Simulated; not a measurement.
A nudged elastic band was laid between two geometries of C2H7FSi + CH4 (16 atoms, charge 0, multiplicity 1).

Method: RKS BHLYP/6-31G*.

```json
{
  "movable images": "5",
  "climbing image": "yes",
  "spring": "5.0 eV/Å²",
  "optimiser": "quadratic models (default)",
  "start path": "through a guess of the saddle point",
  "force threshold": "0.05 eV/Å",
  "iteration limit": "60",
  "end points": "relaxed"
}
```

First end point:

```xyz
16
Properties=species:S:1:pos:R:3
Si 1.076 0.476 -1.047
F 1.591 0.125 0.439
C 0.418 -1.084 -1.825
C -0.219 1.809 -0.919
H 2.251 0.968 -1.795
H -0.017 -0.580 2.189
C -0.894 -0.865 2.760
H 1.178 -1.861 -1.859
H 0.089 -0.897 -2.846
H -0.432 -1.475 -1.269
H 0.177 2.699 -0.434
H -0.572 2.101 -1.907
H -1.078 1.471 -0.345
H -1.661 -1.244 2.091
H -0.627 -1.640 3.472
H -1.278 -0.003 3.295
```

Last end point:

```xyz
16
Properties=species:S:1:pos:R:3
Si 0.076 0.299 -0.065
F 2.401 -1.673 1.181
C 0.142 -1.105 -1.307
C -0.802 1.805 -0.765
H 1.487 0.709 0.224
H 2.431 -0.778 0.944
C -0.694 -0.263 1.551
H 0.737 -1.926 -0.914
H 0.589 -0.787 -2.247
H -0.853 -1.488 -1.525
H -0.796 2.631 -0.057
H -0.326 2.149 -1.681
H -1.841 1.578 -0.998
H -1.711 -0.621 1.402
H -0.112 -1.076 1.980
H -0.729 0.545 2.280
```

What changes between the two ends?

Bonds broken: Si1–F2, H6–C7. Bonds formed: Si1–C7, F2–H6. C2H7FSi + CH4 becomes C3H10Si + FH.

Give the energies along the band, and the barrier.

It converged. The highest image is number 4 of 0 to 6, 3.77 eV above the first end and 1.85 eV above the last; the last end lies 1.91 eV above the first. Neighbouring images differ by up to 2.7 eV, so the band resolves the path poorly. A vibrational analysis at the climbing image gives one clearly imaginary mode, 1220i cm⁻¹: a first-order saddle point. The orbitals stay closed-shell, which can raise the energy where a bond breaks towards radicals; this wasn't checked here.

| image | path coordinate (Å) | energy (eV) | Si1–F2 (Å) | H6–C7 (Å) | Si1–C7 (Å) |
| --- | --- | --- | --- | --- | --- |
| 0 | 0.00 | 0.00 | 1.61 | 1.08 | 4.49 |
| 1 | 1.40 | 0.00 | 1.61 | 1.08 | 4.31 |
| 2 | 2.81 | 0.10 | 1.61 | 1.08 | 3.75 |
| 3 | 4.21 | 1.08 | 1.64 | 1.08 | 3.02 |
| 4 | 5.61 | 3.77 | 1.99 | 1.32 | 2.17 |
| 5 | 7.29 | 2.13 | 3.06 | 2.31 | 1.90 |
| 6 | 8.96 | 1.91 | 3.29 | 3.22 | 1.88 |

What is the geometry of the highest image?


```xyz
16
Properties=species:S:1:pos:R:3:forces:R:3
Si 0.606 0.154 -0.185 0.02 -0.02 0.02
F 1.638 -1.250 0.774 -0.01 0.02 -0.01
C 0.316 -1.111 -1.533 -0.01 0.01 0.00
C -0.660 1.519 -0.552 0.00 0.01 0.00
H 1.861 0.924 -0.141 0.00 0.00 0.00
H 0.687 -0.859 1.352 0.02 -0.01 -0.02
C -0.404 -0.203 1.707 -0.01 0.01 -0.01
H 1.216 -1.679 -1.743 0.00 0.00 0.00
H -0.037 -0.639 -2.447 0.00 0.00 0.00
H -0.448 -1.822 -1.219 0.00 0.00 0.00
H -0.655 2.320 0.184 0.00 0.00 0.00
H -0.393 1.964 -1.512 0.00 0.00 0.00
H -1.680 1.149 -0.640 0.00 0.00 0.00
H -1.384 -0.399 1.287 0.00 0.00 0.01
H -0.307 -0.872 2.568 0.00 0.00 0.00
H -0.355 0.804 2.101 -0.01 0.00 0.00
```

Time of the run: 3.5 min on 2 threads of Intel(R) Xeon(R) Platinum 8488C (Sapphire Rapids) (shared host), peak memory 0.27 GiB.
